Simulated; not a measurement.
All-electron atom: Mo IV in [Ar] 3d10 4s1 4p6 4d4 (not the ground configuration).

Method: Dirac Kohn-Sham, PBE, spin-unpolarised, spherical densities, point nucleus; open shells fill j = l - 1/2 first; computed with a radial shooting solver on a logarithmic mesh with Libxc functionals.

Energy parts (eV):
total: -110072.214
kinetic: 114137.172
electron-nucleus: -264580.205
Hartree: 43705.619
exchange-correlation: -3334.800

Orbitals (lengths in bohr, moments of r in powers of bohr; r(max) is where P^2 peaks):
| orbital | occ. | eigenvalue (eV) | <1/r> | <r^2> | r(max) |
|---|---|---|---|---|---|
| 1s1/2 | 2 | -19850.96 | 43.55 | 0.001669 | 0.02287 |
| 2s1/2 | 2 | -2834.812 | 9.913 | 0.02779 | 0.1297 |
| 2p1/2 | 2 | -2610.823 | 9.889 | 0.02099 | 0.1009 |
| 2p3/2 | 4 | -2504.246 | 9.416 | 0.02235 | 0.1047 |
| 3s1/2 | 2 | -513.0539 | 3.392 | 0.2104 | 0.3837 |
| 3p1/2 | 2 | -427.8122 | 3.291 | 0.2085 | 0.3710 |
| 3p3/2 | 4 | -410.2498 | 3.177 | 0.2188 | 0.3803 |
| 3d3/2 | 4 | -259.5943 | 2.989 | 0.2049 | 0.3209 |
| 3d5/2 | 6 | -256.2672 | 2.959 | 0.2082 | 0.3237 |
| 4s1/2 | 1 | -98.5464 | 1.255 | 1.344 | 0.9831 |
| 4p1/2 | 2 | -73.8412 | 1.142 | 1.595 | 1.044 |
| 4p3/2 | 4 | -71.1969 | 1.110 | 1.669 | 1.067 |
| 4d3/2 | 4 | -34.4913 | 0.8409 | 2.875 | 1.283 |
| 4d5/2 | 0 | -34.1871 | 0.8340 | 2.917 | 1.293 |

The highest occupied level is 4d3/2 at -34.491 eV. The density falls to 0.001 e/bohr^3 at r = 3.33 bohr.

Run on one thread of a shared host, so times are rough (Arm Neoverse N1): 0.16 s of CPU time, 0.16 s wall, 14 iterations on 2476 mesh points.
